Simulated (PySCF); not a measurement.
Job file and geometry (Å, from PBE0-D3(BJ)/def2-SVP) of an NMR shielding run on In(NH2Me)Cl3 (SMILES C[NH2]->[In]([Cl])([Cl])[Cl]), GIAO PBE0/pcSseg-1 In:def2-TZVP NMR shielding, core potentials past Kr, else non-relativistic, gas phase in PySCF; density fitting, a coarse starting grid and PySCF grid level 2 are the driver's defaults:

```
$ OMP_NUM_THREADS=1 python probes_run.py task.json out

{"job": {"kind": "nmr", "xc": "PBE0", "basis": {"default": "pcSseg-1", "In": "def2-TZVP"}}, "charge": 0, "multiplicity": 1}
In    -0.140757    -0.436740    -1.668154
N     -0.242741    -0.455548     0.615547
C      0.363735     0.738730     1.215707
H      0.209992    -1.309572     0.945853
H     -1.228867    -0.538133     0.869766
H      0.300704     0.733117     2.314164
H      1.417310     0.789953     0.909238
H     -0.148910     1.627272     0.822827
Cl     2.196695    -0.347570    -1.903548
Cl    -1.333949     1.552719    -2.028574
Cl    -1.295153    -2.439737    -2.061937
```

**Question.** What does the program print?

**Answer.** 
```
coarse grid: 49696 points
cycle   1  E = -1665.1409256771  dE = -3.153e+01  |g| = 2.172e+00  |ddm| = 4.557e+01
cycle   2  E = -1664.1141131517  dE =  1.027e+00  |g| = 3.532e+00  |ddm| = 8.134e+00
cycle   3  E = -1666.1574520752  dE = -2.043e+00  |g| = 1.973e-01  |ddm| = 3.373e+00
cycle   4  E = -1666.1660670069  dE = -8.615e-03  |g| = 8.692e-02  |ddm| = 3.429e-01
cycle   5  E = -1666.1676422087  dE = -1.575e-03  |g| = 1.573e-02  |ddm| = 9.541e-02
cycle   6  E = -1666.1676781641  dE = -3.596e-05  |g| = 8.231e-03  |ddm| = 1.559e-02
cycle   7  E = -1666.1676923619  dE = -1.420e-05  |g| = 7.987e-04  |ddm| = 6.870e-03
cycle   8  E = -1666.1676925010  dE = -1.390e-07  |g| = 2.250e-04  |ddm| = 9.130e-04
final grid: 98344 points
cycle   9  E = -1666.1675951843  dE = -1.024e-07  |g| = 2.597e-04  |ddm| = 1.358e-03
cycle  10  E = -1666.1675951772  dE =  7.175e-09  |g| = 3.105e-04  |ddm| = 7.096e-04
cycle  11  E = -1666.1675952011  dE = -2.393e-08  |g| = 2.489e-05  |ddm| = 4.155e-04
cycle  12  E = -1666.1675952012  dE = -1.151e-10  |g| = 6.337e-06  |ddm| = 4.006e-05
converged SCF energy = -1666.1675952012

GIAO shielding tensors (ppm)
atom      isotropic    diamagn.    paramagn.     s11        s22        s33       span
  0 In         nan         nan         nan        nan        nan        nan        nan
  1 N      220.057     319.889     -99.832    207.466    222.322    230.385     22.919
  2 C      156.400     246.951     -90.551    137.325    146.708    185.168     47.843
  3 H       29.645      31.965      -2.320     23.083     27.019     38.833     15.750
  4 H       29.665      32.059      -2.394     23.110     27.191     38.694     15.583
  5 H       28.781      28.017       0.764     23.130     25.680     37.533     14.403
  6 H       28.377      29.688      -1.312     22.153     29.112     33.865     11.712
  7 H       28.314      29.724      -1.410     22.004     29.272     33.665     11.661
  8 Cl     986.983    1148.469    -161.486    908.863    955.130   1096.956    188.092
  9 Cl     984.544    1148.558    -164.013    909.207    949.671   1094.755    185.549
 10 Cl     968.926    1148.140    -179.215    890.091    931.596   1085.090    195.000
```

**Question.** Turn these shieldings into chemical shifts. δ = σ(ref) − σ, references computed at the same level: NH3 for 15N (265.67 ppm); 13C (184.41 ppm), 1H (31.27 ppm) against TMS; HCl for 35Cl (943.27 ppm).

**Answer.** Averaging equivalent atoms: N 1: 45.6; C 2: 28.0; H 5/6/7: 2.78; H 3/4: 1.61; Cl 8/9/10: -37 ppm. No reference was computed at this level for In. Experimental scales use liquid or dissolved standards, which lie at an offset from isolated NH3 (liquid NH3: subtract about 20 ppm).

In is described by an effective core potential, so it has no shielding of its own here; spin–orbit effects on the atoms bonded to it, which can be large, are absent, and the values of these neighbours are rough. The averaged Cl atoms aren't alike in the static structure (σ from 969 to 987 ppm); the average presumes fast exchange among these sites.

Size and cost of the density-fitted run: 181 basis functions, 29 s wall time on 1 thread of an Arm Neoverse V1, shared host; peak memory 1.1 GiB.
